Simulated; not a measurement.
The numbers below are computed, except where a source is named.
The radon ion Rn9+, configuration [Xe] 4f14 5d9.

Code: a radial shooting solver on a logarithmic mesh with Libxc functionals. Model: scalar-relativistic Kohn-Sham, PBE, spin-unpolarised, spherical densities, point nucleus.

Energy parts (eV):
| part | energy |
|---|---|
| total | -640441.84 |
| kinetic | 735115.33 |
| electron-nucleus | -1597590.22 |
| Hartree | 233332.91 |
| exchange-correlation | -11299.87 |

Orbitals (lengths in bohr, moments of r in powers of bohr):
orbital  occ.  eigenvalue (eV)       <r^4>
1s          2        -98783.59   2.776e-07
2s          2        -18093.77  0.00003925
2p          6        -15355.19  0.00003375
3s          2        -4534.604    0.001397
3p          6        -3760.574    0.001598
3d         10        -3020.990    0.001228
4s          2        -1178.453     0.02946
4p          6        -925.0365     0.04000
4d         10        -647.2293     0.05199
4f         14        -344.4528     0.07057
5s          2        -326.8408      0.5958
5p          6        -251.8209      0.9709
5d          9        -167.3819       2.045
6s          0        -128.2980       10.10
6p          0        -105.8416       16.85

The highest occupied level is 5d at -167.38 eV. For comparison, the ionisation energy in NIST's Atomic Spectra Database is 174 eV (theoretical). In exact Kohn-Sham theory the highest level is minus the ionisation energy, but local and semilocal functionals leave it too shallow, through self-interaction and a potential that decays too fast; potentials with the right tail come closer.

Beside tabulated values, note that spin-unpolarised runs miss the spin-polarisation part of the exchange energy of open shells, and scalar-relativistic runs lack spin-orbit coupling.

Cost: the calculation behind this took 0.21 s of wall time on one thread (processor not recorded).
